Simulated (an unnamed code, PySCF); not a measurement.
HBeClSe, singlet, geometry from GFN2-xTB (such geometries of metal compounds can be far from the true shape), with bond 4-3 at 1.4 times its length. Base run: CASSCF(6,4)/def2-SVP (PySCF).

Input for PySCF:
```python
from pyscf import gto, scf, mcscf
import numpy

mol = gto.Mole()
mol.atom = '''
    Be    0.601806   -0.366904   -0.215820
    Cl    2.056936   -1.096279   -0.855643
    Se   -1.051599    0.596704    0.410346
    H    -1.848464   -0.495676    1.876270
'''
mol.basis = 'def2-svp'
mol.charge = 0
mol.spin = 0
mol.verbose = 3
mol.build()

mf = scf.RHF(mol)
mf.kernel()
mc = mcscf.CASSCF(mf, 4, 6)
mc.fix_spin_(ss=0.0)
mc.kernel()
occ = numpy.linalg.eigvalsh(mc.fcisolver.make_rdm1(mc.ci, mc.ncas, mc.nelecas))[::-1]
ss = mc.fcisolver.spin_square(mc.ci, mc.ncas, mc.nelecas)[0]
print('natural occupations', occ.round(4), ' <S^2>', round(ss, 4))
```

Programs used: unnamed code, PySCF; a row that names a program was run with it.

Each row names what was changed in the base input (with any setting that the change needs).

| change | ΔE vs base (mEh) | natural occupations | <S^2> of the state | outcome |
|---|---|---|---|---|
| base | 0.000 | 2.00 2.00 1.88 0.12 | 0.00 | converged |
| code = unnamed | 0.003 | - | - | converged |
| correction = SC-NEVPT2 | -412.7 | 2.00 2.00 1.88 0.12 | 0.00 | converged |
| orbitals = fixed (CASCI); correction = SC-NEVPT2 | -407.4 | 2.00 2.00 1.95 0.05 | 0.00 | converged |
| active space = 4 electrons, 6 orbitals | ___ | ___ | 0.00 | converged |
| solver = newton | 0.000 | 2.00 2.00 1.88 0.12 | 0.00 | converged |
| orbitals = fixed (CASCI) | ___ | 2.00 2.00 1.95 0.05 | 0.00 | converged |
| active space = 6 electrons, 6 orbitals | ___ | ___ | 0.00 | converged |
| start = MP2 natural orbitals | 0.452 | 2.00 2.00 1.88 0.12 | 0.00 | converged |
| active space = 8 electrons, 9 orbitals | - | - | - | not converged |
| code = unnamed; correction = SC-NEVPT2, all electrons | -413.2 | - | - | converged |

Question: Complete the blanks.

Answer: 
- active space = 4 electrons, 6 orbitals, ΔE vs base (mEh): -21.822
- active space = 4 electrons, 6 orbitals, natural occupations: 1.98 1.88 0.12 0.01 0.01 0.00
- orbitals = fixed (CASCI), ΔE vs base (mEh): 22.648
- active space = 6 electrons, 6 orbitals, ΔE vs base (mEh): -25.351
- active space = 6 electrons, 6 orbitals, natural occupations: 1.98 1.98 1.88 0.12 0.02 0.02

Active orbitals are taken around the Fermi level unless the row says otherwise; CASSCF can end in different local minima, and two programs can end on different orbitals. State-averaged rows give the lowest state.
